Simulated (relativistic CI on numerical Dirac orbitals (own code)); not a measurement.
Pa⁴⁺: resonant inelastic scattering at the N4,5 edge

Computed with this model: Dirac-Coulomb-Breit CI, KLI orbitals optimised for each configuration, model QED (radiative potential, 1s self-energy scaled to tabulated hydrogen-like ionisation energies), valence Slater integrals scaled by 0.7, Kramers-Heisenberg scattering through one core-hole configuration in a parametric crystal field; configurations [Rn] 5f → [Kr] 4d9 4f14 5s2 5p6 5d10 5f2 6s2 6p6; 80 K; core-hole width 3 eV; summed over polarisations. Incident energies are the highest absorption maxima for each field (at most a few, so the weaker spin-orbit partner edge can be absent), on the computed scale of the free ion. Intensities are in per cent of the strongest line above 0.02 eV; levels within 1 cm⁻¹ are merged; final levels count from the ground level, the first row holds all elastic scattering, lines under 0.4 are left out and each table stops after 24 rows. The scale of the Slater integrals is a model choice and moves the terms in proportion.

Field parameters in Wybourne normalisation; cubic f-shell fields have B⁴₄ = √(5/14) B⁴₀ and B⁶₄ = −√(7/2) B⁶₀. The field is a parameter set, without covalency.

S is read from ⟨S²⟩ = S(S + 1).

D4h, B20 = -1620, B40 = -550, B44 = 3740, B60 = 2180, B64 = -1780 cm⁻¹:

```
Final level (eV)  Degeneracy  Irrep     S  712.7 eV  751.6 eV
           0.000           2     Γ7  0.50    6395.0    1388.7
           0.007           2     Γ6  0.50      48.1      65.5
           0.185           2     Γ7  0.50      66.9     100.0
           0.675           2     Γ7  0.50      12.1       4.8
           0.679           2     Γ6  0.50      10.5       3.6
           0.838           2     Γ7  0.50      23.5       2.5
           0.867           2     Γ6  0.50      19.7       1.8
```

D4h, B20 = -3020, B40 = 1040, B44 = -4400, B60 = -1090, B64 = 170 cm⁻¹:

```
Final level (eV)  Degeneracy  Irrep     S  712.7 eV  751.6 eV
           0.000           2     Γ7  0.50    6298.9    1336.5
           0.019           2     Γ6  0.50      67.5      97.7
           0.255           2     Γ7  0.50      64.8     100.0
           0.657           2     Γ7  0.50       7.9       4.7
           0.679           2     Γ6  0.50      10.6       1.6
           0.871           2     Γ7  0.50      16.2       3.3
           0.951           2     Γ6  0.50      29.0       2.3
```

Oh, B40 = 7320, B60 = 1360 cm⁻¹:

| Final level (eV) | Degeneracy | Irrep | S | 712.7 eV | 751.6 eV |
| --- | --- | --- | --- | --- | --- |
| 0.000 | 2 | Γ7 | 0.50 | 3092.7 | 651.8 |
| 0.224 | 4 | Γ8 | 0.50 | 64.0 | 100.0 |
| 0.675 | 2 | Γ7 | 0.50 | 2.4 | 2.3 |
| 0.891 | 4 | Γ8 | 0.50 | 17.0 | 6.2 |
| 1.064 | 2 | Γ6 | 0.50 | 12.1 | 0.6 |

For the first field the strongest loss at the lowest incident energy is the level at 0.19 eV (S = 0.50, against 0.50 in the thermal ground state).
